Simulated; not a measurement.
Ds, 110 electrons, occupied as [Rn] 5f14 6d9.5 7s0.5 (fractional occupations, a model configuration). Calculated with a radial shooting solver on a logarithmic mesh with Libxc functionals: scalar-relativistic Kohn-Sham, OLYP, spin-polarised, spherical densities, point nucleus; open shells are filled with parallel spins first (spin-orbit coupling, left out, can overturn this in heavy ions).

Radial electron density D(r) = 4 pi r^2 rho(r):

r (bohr),D(r) (e/bohr),spin D(r)
0.001004,63.78,0.00108
0.001178,74.08,0.00123
0.001371,84.86,0.00138
0.001609,97.12,0.00154
0.001873,109.4,0.00168
0.002198,122.7,0.00181
0.002559,135.2,0.00189
0.003003,147.6,0.00192
0.003524,158.4,0.00188
0.004102,166.3,0.00175
0.004814,171.4,0.00151
0.005604,172.6,0.00118
0.006577,169.8,0.000757
0.007718,163.5,0.000309
0.008985,155.6,-0.0000525
0.01054,147.9,-0.000244
0.01227,144.0,-0.000120
0.0144,146.9,0.000436
0.0169,158.7,0.00145
0.01968,177.5,0.00272
0.02309,201.2,0.00413
0.02688,220.5,0.00526
0.03155,229.5,0.00616
0.03673,223.3,0.00708
0.0431,204.9,0.00901
0.05058,186.3,0.0127
0.05888,181.6,0.0175
0.0691,196.0,0.0210
0.08044,217.8,0.0192
0.0944,227.9,0.0103
0.1108,210.4,0.0000148
0.129,178.0,-0.000752
0.1513,155.0,0.0134
0.1762,159.2,0.0311
0.2068,174.8,0.0348
0.2407,170.5,0.0198
0.2825,135.7,0.00657
0.3315,93.38,0.0198
0.3859,72.12,0.0478
0.4528,70.74,0.0617
0.5272,71.91,0.0515
0.6186,63.39,0.0385
0.726,48.32,0.0438
0.8452,35.47,0.0675
0.9918,26.26,0.117
1.155,20.20,0.201
1.355,14.98,0.327
1.59,10.56,0.448
1.851,7.226,0.510
2.172,4.626,0.486
2.529,2.866,0.391
2.968,1.597,0.257
3.455,0.8348,0.142
4.054,0.3812,0.0633
4.758,0.1567,0.0235
5.539,0.05981,0.00757
6.5,0.01822,0.00168
7.567,0.004759,0.000229
8.88,0.0008899,-0.00000910

D(r) has 5 maxima, at r = 0.00543, 0.0318, 0.0929, 0.219, 0.507 bohr, and minima at 0.0126, 0.0566, 0.159, 0.421 bohr, inside which lie 1.78, 10.49, 30.29, 62.95 electrons.

Run time: the run behind this needed 0.42 s of wall time on one thread (processor not recorded).
